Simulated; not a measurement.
Final energies of W(O)2F2 in kcal/mol relative to the state "singlet", each level at its own relaxed geometry (unnamed code in def2-TZVP with def2 ECPs; open shells unrestricted; singlets unrestricted at PBE, unrestricted at r2SCAN, unrestricted at B3LYP (VWN5), unrestricted at PBE0). Multiplicity 5 is not shown (unconverged, doubtful, dissociated or too high). An optimiser finds the nearest stationary point, so a lower structure may exist.

The multiplicity alone is fixed; the levels may sit in different spatial states of the open shells.

The structure taken as zero, at PBE0/def2-TZVP with def2 ECPs:

```xyz
5

W      0.0026    -0.0006     0.0009
O      1.3252    -0.4107    -0.9727
O      0.5504    -0.0223     1.6024
F     -0.5575     1.7097    -0.4257
F     -1.3208    -1.2761    -0.2048
```
Charge 0, spin multiplicity 1.

| state | ends at PBE0 as | PBE | r2SCAN | B3LYP (VWN5) | PBE0 |
|---|---|---|---|---|---|
| triplet | bonds of the start, four-coordinate with largest angles of 136° and 135° (C1) | 86.3 | 84.2 | 82.8 | 84.2 |
| singlet | bonds of the start, tetrahedral (C2v) | 0.0 | 0.0 | 0.0 | 0.0 |

Spin–orbit coupling is left out, which matters for heavy atoms.
